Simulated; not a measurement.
Q: The oganesson ion Og3+ is in [Rn] 5f14 6d10 7s2 7p3. Calculated with a radial shooting solver on a logarithmic mesh with Libxc functionals: non-relativistic Kohn-Sham, PBE, spin-polarised, spherical densities, point nucleus. Open shells are filled with parallel spins first. One electron is removed from 6p, 7s, 6d, 7p in turn, with full relaxation. Which removal costs least, and what does each cost?

A: 7p 36.246 eV; 7s 43.130 eV; 6d 79.535 eV; 6p 135.12 eV. The 7p electron leaves first.

Cost: 5 timed runs behind this took 0.37 to 0.39 s of wall time each (median 0.37 s), on one thread (processor not recorded).
